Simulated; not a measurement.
Reactions of AlH$_{4}$NO$_{2}$ (`[NH2][Al]([OH])[OH]`).

Calculated with an electronic-structure code (gas phase, PBE0-D4/def2-TZVP geometries, no zero-point term in ΔE). CBS: MP2 limit from def2 TZ/QZ plus the TZ coupled-cluster correction, frozen cores. This one scheme is used for every species, atoms too. Functionals use def2-TZVPP. B3LYP here is the variant with VWN-RPA as its local correlation; programs differ in this. Open shells (•) are unrestricted, without spin–orbit coupling. Spin–orbit coupling would lower the free atoms: a little for Al, O. Bonds to Br, Se are less sure, by a few kJ/mol each and by 10 to 20 or more in all where they break to atoms, as the def2 sets lack core-valence functions. Scalar relativity is left out up to krypton. One conformer a species, not always the lowest.

```json
{"reaction": "`[NH2][Al]([OH])[OH]` + CH₃NH₂ → `C[NH][Al]([NH2])[OH]` + H₂O", "B3LYP-D4 (kJ/mol)": "54"}
{"reaction": "`[NH2][Al]([OH])[OH]` + `C[Si]S` → `[CH3][Al]([NH2])[OH]` + `O[Si]S`", "B3LYP-D4 (kJ/mol)": "5"}
{"reaction": "`[NH2][Al]([OH])[OH]` + `CC1B[SiH2]1` → `[OH][Al]([OH])[CH]1B[SiH2]1` + CH₃NH₂", "B3LYP-D4 (kJ/mol)": "65"}
{"reaction": "`[NH2][Al]([OH])[OH]` + H₂S → `[NH2][Al]([OH])[SH]` + H₂O", "B3LYP-D4 (kJ/mol)": "26"}
{"reaction": "`[NH2][Al]([OH])[OH]` + NH₃ → `[NH2][Al]([NH2])[OH]` + H₂O", "B3LYP-D4 (kJ/mol)": "53"}
{"reaction": "`[NH2][Al]([OH])[OH]` + `O[B-]1(O)OC(C(F)(F)F)=CC(C(F)(F)F)=[O+]1` → `[OH][Al-]1([OH])[O]C(C(F)(F)F)=CC(C(F)(F)F)=[O+]1` + `NB(O)O`", "B3LYP-D4 (kJ/mol)": "-173"}
{"reaction": "`[NH2][Al]([OH])[OH]` → Al• + 4 H• + N• + 2 O•", "B3LYP-D4 (kJ/mol)": "3005"}
{"reaction": "`[NH2][Al]([OH])[OH]` + `FB(Cl)[SeH]` → `[OH][Al]([OH])[SeH]` + `NB(F)Cl`", "B3LYP-D4 (kJ/mol)": "-92"}
{"reaction": "`[NH2][Al]([OH])[OH]` + HBr → `[NH2][Al]([OH])[Br]` + H₂O", "B3LYP-D4 (kJ/mol)": "-25"}
{"reaction": "`[NH2][Al]([OH])[OH]` + H₂O → `[OH][Al]([OH])[OH]` + NH₃", "B3LYP-D4 (kJ/mol)": "-51"}
```

**Question.** Give the CCSD(T)/CBS values in the same order. (Best estimate.)

**Answer.** The program gave: 52, 11, 59, 20, 49, -165, 3037, -89, -32, -47 kJ/mol.

Largest T1 diagnostic: 0.018, for Al•.

Wall times of runs on species here (2 to 19 atoms): PBE0-D4/def2-TZVPP single point (22 runs), 0.2 to 4.8 s each on 2 to 11 threads, plus one NVIDIA H100 GPU for 2 of the runs; B3LYP-D4/def2-TZVPP single point (22 runs), 0.25 to 8 s each on 2 to 11 threads, plus one NVIDIA H100 GPU for 2 of the runs; CCSD(T)/def2-TZVPP single point (22 runs), 0.3 s to 8.8 min each on 2 to 11 threads, plus one NVIDIA H100 GPU for 6 of the runs; PBE0-D4/def2-TZVP vibrational analysis (19 runs), 0.8 s to 4.1 min each on 2 to 4 threads. They ran on various AMD EPYC, Arm Neoverse and Intel Xeon processors (where recorded). Some hosts and some GPUs were shared, so the times are rough. The program was a development build.
